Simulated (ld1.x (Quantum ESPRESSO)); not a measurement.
Before and after: TM potential for astatine

```json
{
 "Element": "astatine",
 "Generator": "ld1.x (Quantum ESPRESSO) 7.5",
 "Type": "norm-conserving Troullier–Martins (Kleinman–Bylander form)",
 "Functional": "PBE",
 "Relativity": "scalar-relativistic",
 "Frozen core": "[Xe] 4f14",
 "Valence charge": "17",
 "Reference configuration": "5d10 6s2 6p3 (charge +2)",
 "Partial waves": "6s (bound): rc 1.40 bohr; 6p (bound): rc 1.85 bohr; 5d (bound): rc 1.15 bohr",
 "Local potential": "all-electron potential smoothed inside 1.10 bohr (lloc = -2)",
 "Core correction": "Bessel-smoothed model core inside 0.55 bohr"
}
```

Change: local potential the d channel.

Cutoffs: the cutoffs (Ry, on a coarse ladder) from which the occupation-weighted sum of valence levels, in a spherical-Bessel basis at the reference potential, stays within 10 and 1 mRy of its value at 400 Ry; they do not see the model core or the augmentation charge, which bear on the density cutoff. Errors are all-electron minus pseudo energies relative to the spin-unpolarised reference configuration.

**Question.** What does the change do?

**Answer.** The potential gets neither clearly harder nor softer (110 Ry and 200 Ry → 110 Ry and 200 Ry); both files keep a bound ghost (p, s); of the 7 tests that both files solve, the error grows in 5 and shrinks in 1 by more than 15 % and 0.3 meV (median size 10.0 → 24.0 meV).

```csv
quantity,base,changed
"cutoff, loose",110 Ry,110 Ry
"cutoff, tight",200 Ry,200 Ry
bound ghosts,"s, p","s, p"
"error for 5d10 6s2 6p5, meV [ΔE -29.19 eV]",+6.6,-34
"error for 5d10 6s2 6p4, meV [ΔE -18.70 eV]",+7.1,-3.6
"error for 5d10 6s2 6p2, meV [ΔE 27.63 eV]",-16,-24
"error for 5d10 6s2 6p1, meV [ΔE 64.74 eV]",-39,-59
"error for 5d10 6s2 6p5.3, meV [ΔE -30.86 eV]",+5.4,-47
"error for 5d10 6s1 6p5, meV [ΔE -5.16 eV]",-11,-12
"error for 5d10 6s1 6p6, meV [ΔE -16.32 eV]",-10.0,-22
s: phases at 1.99 bohr within 0.05 rad from the reference energy up to (Ry; the scan ends near 5),4.2,to the end of the scan
p: phases at 1.99 bohr within 0.05 rad from the reference energy up to (Ry; the scan ends near 5),to the end of the scan,to the end of the scan
d: phases at 1.99 bohr within 0.05 rad from the reference energy up to (Ry; the scan ends near 5),to the end of the scan,to the end of the scan
```

 A true bound ghost makes a file unfit for plane-wave use even where its test errors are small: the radial tests pick states by their node count and pass the ghost by.

Timing: of two timed runs behind this, the shorter took 1.8 s of wall time and the longer 2.7 s, on one thread (processor not recorded).
